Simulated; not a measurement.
C$_{2}$H$_{2}$BrCl, SMILES `C=C(Cl)Br`. The species carries charge 0 and has multiplicity 1. All single points use the PBE0-D4/def2-TZVP geometry.

```xyz
6

C    -0.644   -0.117    0.462
C     0.439    0.052   -0.274
Cl    1.947   -0.669    0.104
Br    0.443    1.110   -1.830
H    -1.576    0.357    0.187
H    -0.608   -0.733    1.351
```

Problem. What is the dipole moment at r2SCAN/def2-TZVPP? (An estimate is asked.)

Solution. The program gave: 1.23 D, with components (-0.98, -0.19, 0.72) D in this frame, pointing from negative to positive charge.

Problem. And with PBE, B3LYP, ωB97M-V? (An estimate is asked.)

Solution. Computed: PBE 1.12 D, B3LYP 1.22 D, ωB97M-V 1.27 D.

Problem. Give the Mulliken charges with r2SCAN, B3LYP, PBE in def2-TZVPP. (Best estimate.)

Solution. The program gave:
```json
{"atom": "C1", "r2SCAN": "-0.18", "B3LYP": "-0.21", "PBE": "-0.20"}
{"atom": "C2", "r2SCAN": "0.06", "B3LYP": "0.03", "PBE": "0.04"}
{"atom": "Cl3", "r2SCAN": "-0.06", "B3LYP": "-0.05", "PBE": "-0.05"}
{"atom": "Br4", "r2SCAN": "-0.03", "B3LYP": "-0.02", "PBE": "-0.02"}
{"atom": "H5", "r2SCAN": "0.11", "B3LYP": "0.13", "PBE": "0.11"}
{"atom": "H6", "r2SCAN": "0.10", "B3LYP": "0.12", "PBE": "0.11"}
```

B3LYP here is the variant with VWN-RPA as its local correlation; programs differ in this.

Wall-clock times of runs on this molecule (6 atoms): PBE0-D4/def2-TZVPP single point, 1.8 s; B97M-V/def2-TZVPP single point, 4 s; wB97M-V/def2-TZVPP single point, 6 s; PBE0-D4/def2-TZVP relaxation, 13 s; PBE0-D4/def2-TZVP vibrational analysis, 54 s. They ran on 2 threads (processor not recorded). The program was a development build.
